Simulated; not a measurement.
Values are calculated unless marked as measured or tabulated.
All-electron atom: the fluorine ion F4+ in [He] 2s1 2p1 3s1 (not the ground configuration). Code: a radial shooting solver on a logarithmic mesh with Libxc functionals. Model: non-relativistic Kohn-Sham, TPSS, spin-polarised, spherical densities, point nucleus; open shells are filled with parallel spins first; meta-GGA in the generalised Kohn-Sham scheme.

Normalised radial functions P(r) = r R(r), r in bohr:

| r | 2p up | 3p up | 4s up |
|---|---|---|---|
| 0.01679 | 0.0081 | 0.0039 | 0.0577 |
| 0.02426 | 0.0163 | 0.0078 | 0.0777 |
| 0.03505 | 0.0324 | 0.0156 | 0.1012 |
| 0.05063 | 0.0633 | 0.0303 | 0.1252 |
| 0.07316 | 0.1201 | 0.0575 | 0.1429 |
| 0.1057 | 0.2189 | 0.1044 | 0.1414 |
| 0.1527 | 0.3777 | 0.1786 | 0.1029 |
| 0.2207 | 0.6036 | 0.2803 | 0.0125 |
| 0.3163 | 0.8641 | 0.3843 | -0.1184 |
| 0.457 | 1.0897 | 0.4326 | -0.2367 |
| 0.6603 | 1.1211 | 0.3097 | -0.2171 |
| 0.954 | 0.8611 | -0.0591 | 0.0277 |
| 1.378 | 0.4355 | -0.5398 | 0.3351 |
| 1.991 | 0.1292 | -0.7759 | 0.2728 |
| 2.877 | 0.0171 | -0.5218 | -0.2947 |
| 4.157 | 0.0007 | -0.1577 | -0.6114 |
| 6.007 | 0.0000 | -0.0163 | -0.2969 |
| 8.679 | 0.0000 | -0.0004 | -0.0414 |
| 12.54 | 0.0000 | 0.0000 | -0.0012 |

2p up: eigenvalue -115.45 eV, 0 radial nodes, <r> = 0.734 bohr, 90 % of the charge inside 1.19 bohr. 3p up (empty): eigenvalue -40.595 eV, 1 radial node at r = 0.910 bohr, <r> = 2.12 bohr, 90 % of the charge inside 3.11 bohr. 4s up (empty): eigenvalue -21.353 eV, 3 radial nodes at r = 0.229, 0.925, 2.42 bohr, <r> = 4.06 bohr, 90 % of the charge inside 5.68 bohr.

The calculation behind this took 0.22 s on one thread (processor not recorded).
